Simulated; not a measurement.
Polarisabilities and homonuclear dispersion coefficients (atomic units). Code: a radial shooting solver on a logarithmic mesh with Libxc functionals. Model: non-relativistic Kohn-Sham, PBE, spin-polarised, spherical densities, point nucleus; open shells are filled with parallel spins first (spin-orbit coupling, left out, can overturn this in heavy ions). Response by self-consistent Sternheimer equations with the Hartree and adiabatic LDA kernel. For heavy and open-shell atoms this level of theory can miss by tens of per cent. "Uncoupled" leaves out the induced potential. Quadrupole and octupole values are given only where no p, d or f shell is open.

species      configuration  alpha1 (bohr^3)  alpha1, uncoupled     C6  recommended alpha1
P2+           [Ne] 3s2 3p1            9.112              15.39  32.68                   -
Po                [Hg] 6p4            49.37              80.94      -            44 +/- 4
At3+              [Hg] 6p2            13.64              24.86  94.64                   -
S             [Ne] 3s2 3p4            21.22              31.74  145.4        19.4 +/- 0.1
Br       [Ar] 3d10 4s2 4p5            22.36              33.92  180.9            21 +/- 1

Recommended values: Schwerdtfeger and Nagle, table of static dipole polarisabilities (2023 update), measured or computed.

Beside tabulated values, note that relativity, absent from the non-relativistic runs, is large for the heavy elements.

Run times: 5 timed runs behind this took 0.41 to 2 s of wall time each (median 0.9 s), on one thread (processor not recorded).
